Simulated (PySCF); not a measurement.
C2H8HfO3

The system: C2H8HfO3, a small molecule; neutral, singlet. The structure, one conformer, was relaxed in the gas phase by PBE0-D3(BJ)/def2-SVP. No frequency run checks that it is a minimum.

SMILES: C[CH2][Hf]([OH])([OH])[OH]

```csv
atom,x (Å),y (Å),z (Å)
O1,-1.534,1.603,-0.722
Hf2,-0.378,0.109,-1.125
O3,-1.284,-1.596,-1.129
O4,0.824,0.390,-2.611
C5,0.986,-0.008,0.635
C6,0.303,-0.215,1.985
H7,-2.065,2.392,-0.647
H8,-1.833,-2.375,-1.090
H9,1.336,0.408,-3.416
H10,1.593,0.918,0.646
H11,1.707,-0.825,0.437
H12,-0.281,-1.150,2.009
H13,-0.398,0.604,2.218
H14,1.019,-0.268,2.825
```

Shieldings: GIAO PBE0/pcSseg-1, def2-SVP on Hf; none for Hf. Shifts are against computed references at the same level: C TMS (σ 184.4 ppm), H TMS (σ 31.27 ppm). Core levels by delta-SCF with SCAN, pcX-2 on the ionised atom and pcseg-1 elsewhere (x2c-SVPall past Kr), spin-free X2C; from the vacuum level, for chosen atoms.

Question: Give the NMR and core-level values of the distinct atoms.

Answer: 
```csv
atoms,bonded to,σ (ppm),δ (ppm),core level (eV)
O1 O3,1 Hf + 1 H,170.1,-,1s 537.55
O4,1 Hf + 1 H,169.9,-,1s 537.54
C5,1 C + 1 Hf + 2 H,155.5,28.9,1s 288.98
C6,1 C + 3 H,169.9,14.5,-
H7,1 O,28.82,2.45,-
H8,1 O,28.80,2.47,-
H9,1 O,28.82,2.44,-
H10 H11,1 C,30.53,0.74,-
H12 H13 H14,1 C,29.97,1.30,-
```

Values are those of this one static structure, with the three H of a rotating XH3 group averaged; atoms that internal rotation interchanges would show their mean in an NMR spectrum.

Question: By PBE0/def2-SVP (TDDFT singlets, Tamm-Dancoff triplets, ionisation by delta-SCF), where does absorption start, and what does vertical ionisation take?

Answer: The lowest singlet lies at 5.82 eV (f 0.004), the strongest of the first 6 at 6.90 eV (f 0.047), the lowest triplet at 5.33 eV; vertical ionisation takes 8.57 eV.

The geometry optimisation stopped short of its threshold. Shieldings and excitations lack spin-orbit coupling, which matters at and next to atoms heavier than Zn. Atoms past Kr carry effective core potentials, except in core-level runs. Without diffuse functions high-lying states come out too high.

The 3 runs behind this took 2.8 min in all, one thread each of Arm Neoverse N1 on a shared host, launched as `OMP_NUM_THREADS=1 python cluster_run.py task.json out`.
